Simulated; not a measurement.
`[OH][AlH][CH2][GaH2]` + `N[SiH3]` → `[OH][AlH][CH2]N[SiH3]` + `[GaH3]`  (substitution at a C–Ga bond)

Isolated molecules relaxed with PBE0-D4/def2-TZVP; ΔE leaves out vibrations. CCSD(T)/CBS adds triple-zeta CCSD(T) − MP2 to the extrapolated MP2 energy (def2 sets, frozen cores). This one scheme is used for every species. DFT in def2-TZVPP. B3LYP here is the variant with VWN-RPA as its local correlation; programs differ in this. For Ga outer-core shells are correlated without core-valence functions, which leaves a few kJ/mol of doubt a bond. Scalar relativity is left out up to krypton. One conformer a species, not always the lowest. Close contacts that the SMILES don't draw, and that count in the energies: Ga···O 2.25 Å in `[OH][AlH][CH2][GaH2]`.

`[OH][AlH][CH2][GaH2]`:

Cartesian coordinates in Å:
```
O 0.774 1.171 0.512
Al -0.164 0.025 1.422
C -0.754 -1.054 -0.044
Ga 0.236 0.081 -1.379
H 1.299 1.939 0.730
H -0.248 0.182 2.994
H -1.835 -1.057 -0.199
H -0.406 -2.089 -0.015
H 1.656 -0.396 -1.866
H -0.559 1.197 -2.156
```

`N[SiH3]`:

Cartesian coordinates in Å:
```
N -0.003 -1.039 -0.240
Si 0.102 0.644 0.099
H -0.645 -1.366 -0.944
H 0.067 -1.704 0.514
H 0.248 1.361 -1.193
H -1.068 1.242 0.810
H 1.298 0.863 0.954
```

`[OH][AlH][CH2]N[SiH3]`:

Z-matrix (Å, degrees):
```
C
Al 1 1.994
N 1 1.467 2 108.1
H 1 1.098 2 107.7 3 -118.2
H 1 1.099 2 112.3 3 124.9
O 2 1.704 1 118.8 3 76.8
H 2 1.582 1 124.1 3 -117.1
Si 3 1.701 1 117.1 2 37.6
H 3 1.009 1 115.8 2 -169.0
H 6 0.955 2 122.8 1 -11.8
H 8 1.484 3 112.7 1 -155.6
H 8 1.518 3 102.2 1 -37.8
H 8 1.491 3 118.3 1 76.1
```

`[GaH3]`:

```xyz
4

Ga   -0.001    0.000    0.000
H    -0.238    1.344   -0.772
H    -0.528   -0.166    1.467
H     0.766   -1.179   -0.695
```

| level | ΔE (kJ/mol) | difference from CCSD(T)/CBS |
| --- | --- | --- |
| PBE-D4 | 116.9 | -15.8 |
| r2SCAN-D4 | 128.5 | -4.2 |
| PBE0-D4 | 120.6 | -12.1 |
| B3LYP-D4 | 117.0 | -15.7 |
| ωB97X-V | 119.4 | -13.3 |
| ωB97M-V | 123.9 | -8.8 |
| B2PLYP | 127.0 | -5.7 |
| PBE | 119.0 | -13.7 |
| r2SCAN | 129.5 | -3.2 |
| PBE0 | 122.6 | -10.1 |
| B3LYP | 119.9 | -12.8 |
| HF/def2-TZVPP | 119.2 | -13.5 |
| MP2/def2-TZVPP | 138.4 | 5.7 |
| SCS-MP2/def2-TZVPP | 131.1 | -1.6 |
| CCSD/def2-TZVPP | 130.2 | -2.5 |
| CCSD(T)/def2-TZVPP | 131.5 | -1.2 |
| HF/def2-QZVPP | 116.5 | -16.2 |
| MP2/def2-QZVPP | 138.2 | 5.5 |
| SCS-MP2/def2-QZVPP | 130.4 | -2.3 |
| HF/CBS(def2) | 116.1 | -16.6 |
| MP2/CBS(def2) | 139.7 | 7.0 |
| CCSD/CBS(def2) | 131.4 | -1.3 |
| CCSD(T)/CBS | 132.7 | 0 |

Largest T1 diagnostic among the species: 0.013.

In def2-TZVPP, CCSD(T) changes the Hartree–Fock value by +12.3 kJ/mol (the triples alone add +1.3 kJ/mol) and MP2 changes it by +19.2 kJ/mol. From PBE to PBE0 (25 % exact exchange), in def2-TZVPP and without D4, ΔE moves by +3.7 kJ/mol.

CCSD(T)/CBS has its own doubt, a few kJ/mol and more with outer-core shells, so smaller differences from it don't rank the levels.

Wall times of runs on species here (4 to 13 atoms): PBE-D4/def2-TZVPP single point (4 runs), 0.65 to 3.7 s each; B97M-V/def2-TZVPP single point (3 runs), 2 to 8.5 s each; r2SCAN-D4/def2-TZVPP single point (4 runs), 1.2 to 8 s each; PBE0-D4/def2-TZVP vibrational analysis (3 runs), 14 s to 2.3 min each; PBE0-D4/def2-TZVP relaxation (4 runs), 2.3 s to 3.5 min each; CCSD(T)/def2-TZVPP single point (4 runs), 2.8 s to 4.9 min each. They ran on 2 to 4 threads of Arm Neoverse V1 or Arm Neoverse V2 (where recorded). Some hosts were shared, and the program was a development build.
